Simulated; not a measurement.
Abridged output of a molecular run:

```
Functional definition: HF
2015 factors; integrals over basis functions are off by at most 9.6e-4 eV
mean field evaluation 1: about -69552.2405 eV, gradient 4.2e1 eV
mean field evaluation 2: about -69552.4881 eV, gradient 4.2e1 eV
mean field evaluation 4: about -69557.2241 eV, gradient 6.1e0 eV
mean field evaluation 8: about -69557.3258 eV, gradient 3.1e-1 eV
mean field -69557.32667768 eV, -2556.1846077555 hartree, gradient 9.2e-6 eV, S^2 0.000000; 0 other end points of the search recorded, 0 dependent functions left out
18 core orbitals not correlated: weight in the atoms' cores, before any rotation towards them, 1.000 or more for the frozen orbitals, at most 0.000 for the correlated occupied ones
reference -69557.32667768 eV, -2556.1846077555 hartree; 23, 23 occupied and 299, 299 virtual orbitals, 2015 factors
second order -31.50543891 eV of doubles, -0.00000000 eV of singles
cycle   1  -31.90128418 eV  change   -4.0e-1 eV  update   1.3e-1
cycle   2  -32.75607685 eV  change   -8.5e-1 eV  update   3.8e-2
cycle   3  -32.92800321 eV  change   -1.7e-1 eV  update   2.1e-2
cycle   4  -32.91386348 eV  change    1.4e-2 eV  update   6.4e-3
cycle   5  -32.91147673 eV  change    2.4e-3 eV  update   4.1e-3
cycle   6  -32.91253942 eV  change   -1.1e-3 eV  update   1.5e-3
cycle   7  -32.91231391 eV  change    2.3e-4 eV  update   6.4e-4
cycle   8  -32.91232637 eV  change   -1.2e-5 eV  update   1.5e-4
cycle   9  -32.91238317 eV  change   -5.7e-5 eV  update   4.9e-5
perturbative correction -1.36516958 eV, -0.0501690566 hartree
Total energy: -69591.60423043 eV, -2557.4442845847 hartree
```

Its atoms:

```xyz
15

C     1.5094    0.9642    0.6984
C     0.2375    1.0404   -0.1324
N    -0.4966   -0.2049   -0.2158
C     0.1516   -1.2470   -0.9740
Ga   -2.1077   -0.3912    0.5819
Cl   -3.0206   -2.3234    0.3407
H     2.2236    0.2516    0.2811
H     1.2832    0.6569    1.7225
H     2.0000    1.9401    0.7333
H     0.4889    1.3816   -1.1483
H    -0.4196    1.8067    0.2931
H    -0.5060   -2.1122   -1.0680
H     0.3991   -0.8975   -1.9860
H     1.0825   -1.5896   -0.5059
H    -2.8252    0.7242    1.3794
```

Which basis set was used?
A. def2-QZVPP
B. cc-pV(D+d)Z
C. def2-TZVPP
D. cc-pV(Q+d)Z

C. It gives 340 functions.

Write the keys of the input that set method, charge and spin (a neutral closed shell needs none for the last two).


```yaml
correlation: {method: ccsd_t}
```

Wall time of a run on this molecule (15 atoms): CCSD(T)/def2-TZVPP single point, 18 s. It ran on one NVIDIA H100 GPU, with 2 threads of AMD EPYC 7R13. The host and GPU were shared, and the program was a development build.
